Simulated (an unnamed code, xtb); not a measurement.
One start relaxed at several levels (xtb for GFN2-xTB, else the unnamed code in def2-TZVP; the unnamed code runs restricted): C3H10Ge (intended: SMILES C[CH](C)[GeH3]), every atom displaced at random, sigma 0.10 A.

```xyz
14

C     -1.3955    -0.8036     0.3750
C     -0.0395     0.0958     0.3829
C      1.0621    -0.8806     0.5597
Ge     0.0904     1.3729    -1.1439
H     -1.2717    -1.2195     1.0709
H     -1.2437    -1.0689    -0.4259
H     -2.3685     0.1124     0.2143
H     -0.0807     0.5872     1.5528
H      1.1051    -1.4476     1.3271
H      1.3692    -1.5771    -0.4339
H      2.0239    -0.4627     0.5987
H      1.4639     2.2491    -0.7264
H     -0.8572     2.3816    -1.0725
H      0.1420     0.6608    -2.2786
```
Charge 0, spin multiplicity 1.

Bonds are judged by distance (1.2 times the sum of covalent radii, 1.32 for bridging hydrogen, 1.5 where pieces are held stiffly; atoms across a flat four-ring of two O, N, S or halogen bridges, and doubly bridged s-block atoms, are not joined).

```
level     first stationary point  lowering from it (kcal/mol)  final structure  point group  C–C bonds (Å)  C–Ge bonds (Å)   C–H bonds (Å)  lowest mode (cm⁻¹)  rough cost (core-s, shared machine)
--------  ----------------------  ---------------------------  ---------------  -----------  -------------  --------------  --------------  ------------------  -----------------------------------
GFN2-xTB                 minimum                          0.0       same bonds           Cs          1.524           1.990  1.089 to 1.095                 106                                    -
PBE                      minimum                          0.0       same bonds           Cs          1.532           1.989  1.100 to 1.103                 109                                  300
PBE0                     minimum                          0.0       same bonds           Cs              ?               ?               ?                   ?                                  400
```

Task: Estimate the withheld PBE0 entries.

Result: 
- PBE0, C–C bonds (Å): 1.523
- PBE0, C–Ge bonds (Å): 1.971
- PBE0, C–H bonds (Å): 1.093 to 1.096
- PBE0, lowest mode (cm⁻¹): 113

The multiplicity was held at 1, as suits this saturated closed-shell molecule; other spin states were not compared.
